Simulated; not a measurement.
Input (CCSD(T)/def2-QZVPPD):
A basis named .json is the Basis Set Exchange file of that set.

Input:
```yaml
crystal:
  periodic: [false, false, false]
  atoms:
    - {symbol: Hg, position_ang: [-0.00000000, -0.00000000, -1.03539580]}
    - {symbol: I, position_ang: [0.00000000, 0.00000000, 1.56286159]}
basis:
  gaussian:
    orbitals: def2-QZVPPD.json
total_charge: 1
magnetization: {spin_polarized: true, initial_magnetization: 2}
correlation: {method: ccsd_t, electrons: outside_noble_gas}
```

End of the output:

```
13 core orbitals not correlated
reference -12215.43571498 eV, -448.9089826057 hartree; 10, 8 occupied and 156, 158 virtual orbitals, 1152 factors
second order -15.12198382 eV of doubles, -0.00000000 eV of singles
coupled cluster: 2.10 GiB planned
cycle   1  -14.54413357 eV  change   -8.2e-1 eV  update   2.2e-2
cycle   2  -14.57049414 eV  change   -2.6e-2 eV  update   4.9e-3
cycle   3  -14.56930475 eV  change    1.2e-3 eV  update   1.8e-3
cycle   4  -14.56983745 eV  change   -5.3e-4 eV  update   6.3e-4
cycle   5  -14.57046233 eV  change   -6.2e-4 eV  update   2.8e-4
cycle   6  -14.57050514 eV  change   -4.3e-5 eV  update   1.5e-4
cycle   7  -14.57061110 eV  change   -1.1e-4 eV  update   5.7e-5
cycle   8  -14.57064567 eV  change   -3.5e-5 eV  update   2.5e-5
cycle   9  -14.57063900 eV  change    6.7e-6 eV  update   7.0e-6
perturbative correction -0.62589387 eV, -0.0230011755 hartree
Total energy: -12230.63224784 eV, -449.4674448879 hartree
```

This state (charge 1, triplet) is run at the relaxed geometry of the species with charge 1 and multiplicity 1, and is a spin state other than that species' own.
